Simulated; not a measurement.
Consider the ligand exchange at a Zr–N bond: `O=C=[N][Zr]([OH])([F])[Cl]` + `CCO` → `CC[O][Zr]([OH])([F])[Cl]` + `N=C=O`.

Gas-phase electronic energies from the program, PBE0-D4/def2-TZVP geometries. CCSD(T)/CBS adds triple-zeta CCSD(T) − MP2 to the extrapolated MP2 energy (def2 sets, frozen cores). This one scheme is used for every species. DFT in def2-TZVPP. HSE06 is defined as in plane-wave codes. Elements past krypton have def2 core potentials. For Zr outer-core shells are correlated without core-valence functions, which leaves a few kJ/mol of doubt a bond. Each species was taken in one conformer, which may not be the lowest.

Task: Is it downhill or uphill in electronic energy at CCSD(T)/CBS, and by how much? (Estimate.)

Result: The calculation gave: Downhill: ΔE = -0.16 eV.

Task: What do these levels give: r2SCAN-D4, r2SCANh-D4, HSE06-D4, PBE-QIDH, PBE0, BHLYP, LC-ωPBE, RPA@PBE/def2-TZVPP, MP2/def2-SVP, CCSD/def2-SVP, HF/def2-TZVPP, CCSD(T)/def2-TZVPP? (Best estimate.)

Result: Computed: r2SCAN-D4 -0.17, r2SCANh-D4 -0.15, HSE06-D4 -0.13, PBE-QIDH -0.13, PBE0 -0.12, BHLYP -0.11, LC-ωPBE -0.19, RPA@PBE/def2-TZVPP -0.17, MP2/def2-SVP -0.22, CCSD/def2-SVP -0.19, HF/def2-TZVPP -0.02, CCSD(T)/def2-TZVPP -0.16 eV.

Task: What do rigid-rotor, harmonic-oscillator terms from PBE0-D4/def2-TZVP frequencies (298.15 K, 1 bar) make of the CCSD(T)/CBS value? (An estimate is asked.)

Result: The calculation gave: ΔZPE = -0.05 eV, ΔH = -0.19 eV, ΔS = 2 J/(mol·K), ΔG = -0.20 eV. Modes under 50 cm⁻¹ make the entropy rough.

Largest T1 diagnostic among the species: 0.018.

From BLYP to BHLYP (50 % exact exchange), in def2-TZVPP and without D4, ΔE moves by +0.08 eV. In def2-TZVPP, CCSD(T) changes the Hartree–Fock value by −0.14 eV (the triples alone add −0.02 eV) and MP2 changes it by −0.15 eV. At CCSD(T), def2-SVP lies −0.06 eV from the extrapolated value and def2-TZVPP −0.00 eV.

Wall-clock times of runs on species here (4 to 13 atoms): PBE0-D4/def2-TZVPP single point (4 runs), 1.1 to 7 s each on 2 threads, plus one NVIDIA H100 GPU for one of the runs; PBE0-D4/def2-TZVP vibrational analysis (4 runs), 16 to 82 s each on 2 threads, plus one NVIDIA H100 GPU for 2 of the runs. The processor was AMD EPYC 7R13 (where recorded). Some hosts and some GPUs were shared with other jobs. The program was a development build.
